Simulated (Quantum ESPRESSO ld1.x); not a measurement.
The numbers below are computed, except where a source is named.
Input file for ld1.x (Quantum ESPRESSO 7.5):

```
 &input
    atom='Fr',
    iswitch=1,
    rel=0,
    dft='PBESOL',
    config='[Kr] 4d9 4f2 5s1',
    verbosity='high',
    prefix='ld1',
    max_out_wfc=37,
    file_charge='ld1.rho',
 /
```

Command: `OMP_NUM_THREADS=1 ld1.x < ld1.in > ld1.out`

Output (excerpt):

```
     Program LD1 v.7.5 starts

     --------------------------- All-electron run ----------------------------

     atomic number is 87.00
     dft =PBESOL   lsd =0 sic =0 latt =0  beta=0.20 tr2=1.0E-14
     Exchange-correlation= PBESOL
                           (   1   4  10   8   0   0   0)
     mesh =2009 r(mesh) =  99.29467 a.u. xmin = -7.00 dx = 0.00800
     1 Ry =  13.60569312 eV

     n l     nl                  e(Ry)          e(Ha)          e(eV)
     1 0     1S 1( 2.00)   -6688.031538910   -3344.015769455 -90995.3047153
     2 0     2S 1( 2.00)   -1243.354511236    -621.677255618 -16916.6999230
     2 1     2P 1( 6.00)   -1204.446760284    -602.223380142 -16387.3330034
     3 0     3S 1( 2.00)    -393.330324783    -196.665162391  -5351.5316950
     3 1     3P 1( 6.00)    -374.896383971    -187.448191985  -5100.7251532
     4 0     4S 1( 2.00)    -169.627449660     -84.813724830  -2307.8990253
     4 1     4P 1( 6.00)    -161.249245520     -80.624622760  -2193.9077509
     3 2     3D 1(10.00)    -340.639549849    -170.319774924  -4634.6371808
     4 2     4D 1( 9.00)    -146.031617820     -73.015808910  -1986.8613783
     4 3     4F 1( 2.00)    -126.496901302     -63.248450651  -1721.0780201
     5 0     5S 1( 1.00)     -93.546063852     -46.773031926  -1272.7590376

     final scf error:  2.5E-15 reached in  25 iterations

     Etot =  -43125.753526 Ry,  -21562.876763 Ha, -586755.768169 eV

     Ekin =   43119.425630 Ry,   21559.712815 Ha,  586669.672765 eV
     Encl =  -96427.007310 Ry,  -48213.503655 Ha,-1311956.270232 eV
     Eh   =   10833.287467 Ry,    5416.643734 Ha,  147394.384790 eV
     Exc  =    -651.459313 Ry,    -325.729656 Ha,   -8863.555492 eV
```

Run on one thread of a shared host, so times are rough (Intel(R) Xeon(R) Processor @ 2.60GHz): 0.36 s of CPU time, 1.4 s wall, 25 iterations on 2009 mesh points.
